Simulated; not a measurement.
Coupled-cluster diagnostics for Ni2O2⁻.

Geometry of the doublet (PBE0-D4/def2-SVPD):

```xyz
4

Ni    0.120    0.623   -0.055
Ni   -0.470   -1.813    0.301
O    -0.228    2.109    0.561
O     0.578   -0.919   -0.807
```

Correlated methods freeze 12 core orbitals; core or outer-core shells of Ni are correlated, in sets that lack core-valence functions. In CCSD on the charge -1 doublet the largest single amplitude is 0.25, so its Hartree–Fock determinant may place the open shell otherwise than the density functionals do. No other spin state of charge -1 was run. The geometry of the doublet was relaxed on an unsound state (⟨S²⟩ 2.26, where a pure state has 0.75). Another isomer (doublet) lies 0.09 eV lower at PBE-D4/def2-TZVPD; other spin states weren't run for this one.

(1) Estimate the CCSD(T) correlation energy, the shares of MP2 and (T), T1 and the reference's ⟨S²⟩ for: charge -1, doublet, own geometry in def2-SVPD; and the rough time on 4 threads of Arm Neoverse V2 on a shared host.

Results:

(1) 
```json
{"state": "charge -1, doublet, own geometry", "basis": "def2-SVPD", "correlation (eV)": "-31.159", "MP2 share (%)": "90.1", "(T) share (%)": "5.3", "T1": "0.095", "⟨S²⟩ (pure)": "3.12 (0.75)", "wall time": "77 s", "remarks": "flagged by the program, large T1 (0.095), spin-contaminated (⟨S²⟩ 3.12)"}
```
Customary marks for T1 are 0.02 (closed shells), 0.045 (open shells) and about 0.05 (3d metals). T1 exceeds 0.02 in 1 of 1 rows and 0.045 in 1; the higher it lies, the less the single-reference result can be trusted.
